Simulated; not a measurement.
Q: All-electron atom: Ra52+ in [Kr] (the NIST ground configuration). Method: Dirac Kohn-Sham, relativistic LDA (MacDonald-Vosko exchange, VWN5 correlation), spin-unpolarised, spherical densities, finite nucleus; Fermi nuclear charge, rms radius 5.7211 fm; computed with a radial shooting solver on a logarithmic mesh with Libxc functionals. Some entries of the table are withheld. Estimate them.

orbital  occ.  eigenvalue (Ry)  <r> (bohr)
1s1/2       2        -7783.502     0.01464
2s1/2       2        -1597.682     0.06068
2p1/2       2              (1)         (2)
2p3/2       4              (3)         (4)
3s1/2       2        -542.0906      0.1557
3p1/2       2              (5)      0.1463
3p3/2       4              (6)      0.1627
3d3/2       4        -432.4020      0.1402
3d5/2       6        -421.2925      0.1451
4s1/2       2        -256.8012      0.3119
4p1/2       2        -247.0065      0.3068
4p3/2       4        -229.4333      0.3306

A: 
(1) 2p1/2 eigenvalue (Ry): -1548.043
(2) 2p1/2 <r> (bohr): 0.04940
(3) 2p3/2 eigenvalue (Ry): -1325.115
(4) 2p3/2 <r> (bohr): 0.05899
(5) 3p1/2 eigenvalue (Ry): -519.9589
(6) 3p3/2 eigenvalue (Ry): -467.3888

The run behind this took 0.11 s of wall time on one thread (processor not recorded).
